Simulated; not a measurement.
Results of a calculation; reference values are marked as such.
Cf+, 97 electrons, occupied as [Rn] 5f10 7s1. Code: a radial shooting solver on a logarithmic mesh with Libxc functionals. Model: Dirac Kohn-Sham, PBE, spin-unpolarised, spherical densities, finite nucleus; open shells fill j = l - 1/2 first; Fermi nuclear charge, rms radius 5.84 fm (estimated from 0.836 A^(1/3) + 0.57 fm).

Radial electron density D(r) = 4 pi r^2 rho(r):

```
   r/bohr * D(r) (the largest magnitude, 193, reaches the edge; | marks zero)
0.0005125 |   *
0.0006014 |    *
0.0007057 |     *
0.0008282 |      *
0.0009719 |        *
 0.001131 |          *
 0.001328 |            *
 0.001558 |               *
 0.001828 |                  *
 0.002146 |                     *
 0.002518 |                        *
 0.002955 |                            *
 0.003468 |                                *
 0.004069 |                                    *
 0.004737 |                                       *
 0.005559 |                                          *
 0.006524 |                                           *
 0.007656 |                                            *
 0.008984 |                                            *
  0.01054 |                                          *
  0.01237 |                                        *
  0.01452 |                                       *
  0.01704 |                                      *
  0.01984 |                                        *
  0.02328 |                                           *
  0.02732 |                                                *
  0.03206 |                                                    *
  0.03762 |                                                      *
  0.04415 |                                                     *
   0.0518 |                                                 *
  0.06079 |                                             *
  0.07134 |                                            *
  0.08305 |                                               *
  0.09746 |                                                    *
   0.1144 |                                                     *
   0.1342 |                                               *
   0.1575 |                                      *
   0.1848 |                                  *
   0.2169 |                                    *
   0.2545 |                                       *
   0.2987 |                                     *
   0.3477 |                             *
   0.4081 |                   *
   0.4789 |              *
    0.562 |             *
   0.6595 |            *
   0.7739 |          *
   0.9082 |        *
    1.066 |     *
    1.251 |    *
    1.456 |   *
    1.709 | *
    2.005 |*
    2.353 |*
    2.761 *
     3.24 *
    3.803 *
    4.463 *
    5.237 *
    6.097 *
    7.154 *
    8.396 *
    9.853 *
```

D(r) has 4 maxima, at r = 0.00778, 0.0382, 0.108, 0.263 bohr, and minima at 0.0165, 0.0675, 0.189 bohr, inside which lie 2.11, 10.81, 30.25 electrons.

The run behind this took 0.19 s (wall time) on one thread (processor not recorded).
